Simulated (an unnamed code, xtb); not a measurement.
One start relaxed at several levels (xtb for GFN2-xTB, else the unnamed code in def2-TZVP; the unnamed code runs restricted): AlBF4, start arrangement: three ligands on one centre, atom Al1.

```xyz
6

Al    -0.1426    -0.4755    -0.2042
B      0.4909     0.8673     1.2092
F     -0.4190     0.3562    -1.7535
F     -1.6622    -1.2401     0.3202
F      1.0890    -1.7392    -0.4386
F      0.6440     2.2316     0.8670
```
Charge 0, spin multiplicity 1.

The start has about Cs symmetry, which a relaxation tends to keep; saddle points are then followed down their imaginary modes, and whether a run stops on one can hang on numerical noise. Bonds are judged by distance (1.2 times the sum of covalent radii, 1.32 for bridging hydrogen, 1.5 where pieces are held stiffly; atoms across a flat four-ring of two O, N, S or halogen bridges, and doubly bridged s-block atoms, are not joined).

```tsv
level	first stationary point	lowering from it (kcal/mol)	final structure	point group	Al–B bonds (Å)	Al–F bonds (Å)	B–F bonds (Å)	lowest mode (cm⁻¹)	rough cost (core-s, shared machine)
GFN2-xTB	first-order saddle, 40i cm⁻¹	2.0	planar, 5 bonds (1 Al with 3 neighbours, 1 B with 3 neighbours, 4 F with 1 neighbour) F[B](F)[Al]([F])[F]	C2v	2.074	1.646	1.313	41	-
PBE0-D3(BJ)	minimum	0.0	___	___	___	___	___	57	200
```

### Question
Estimate the withheld PBE0-D3(BJ) entries.

### Answer

- PBE0-D3(BJ), final structure: network as at the start; three-dimensional, 5 bonds (1 Al with 4 neighbours, 1 B with 2 neighbours, 4 F with 1 neighbour)
- PBE0-D3(BJ), point group: C3v
- PBE0-D3(BJ), Al–B bonds (Å): 2.251
- PBE0-D3(BJ), Al–F bonds (Å): 1.652
- PBE0-D3(BJ), B–F bonds (Å): 1.241

PBE0-D3(BJ): Another start of this set ends 22.8 kcal/mol lower at this level (F[B](F)[Al]([F])[F]; C2v).
